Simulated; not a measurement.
The same ligand exchange along the group B, Al, Ga, In.

Gas-phase electronic energies from the program, PBE0-D4/def2-TZVP geometries. CCSD(T)/CBS is the MP2 limit (def2-TZVPP, def2-QZVPP) plus CCSD(T) − MP2 in def2-TZVPP, frozen cores. This one scheme is used for every species. DFT in def2-TZVPP. Elements past krypton have def2 core potentials. For Ga, In outer-core shells are correlated without core-valence functions, which leaves a few kJ/mol of doubt a bond. Scalar relativity is left out up to krypton. One conformer a species, not always the lowest.

```tsv
reaction	B97M-V (kcal/mol)	HF/CBS(def2) (kcal/mol)	CCSD(T)/def2-SVP (kcal/mol)
`C=CB(Cl)Cl` + H₂S → `SB(Cl)Cl` + ethylene	-9.8	-8.1	-10.5
`C=[CH][Al]([Cl])[Cl]` + H₂S → `[SH][Al]([Cl])[Cl]` + ethylene	-23.4	-23.6	-22.4
`C=[CH][Ga]([Cl])[Cl]` + H₂S → `[SH][Ga]([Cl])[Cl]` + ethylene	-20.4	-20.8	-19.9
`C=[CH][In]([Cl])[Cl]` + H₂S → `[SH][In]([Cl])[Cl]` + ethylene	-23.2	-24.1	-22.0
```

(1) Give the CCSD(T)/CBS values in the same order. (Estimate.)

Largest T1 diagnostic: 0.013, for `[SH][In]([Cl])[Cl]`.

## Answers

(1) The program gave: -9.8, -23.3, -18.7, -21.5 kcal/mol.

Wall times of runs on species here (3 to 8 atoms): CCSD(T)/def2-SVP single point (10 runs), 0.15 to 6 s each; PBE0-D4/def2-TZVP vibrational analysis (9 runs), 2.9 s to 4.3 min each. They ran on 2 to 4 threads of various AMD EPYC and Arm Neoverse processors (where recorded). Some hosts were shared, so the times are rough. The program was a development build.
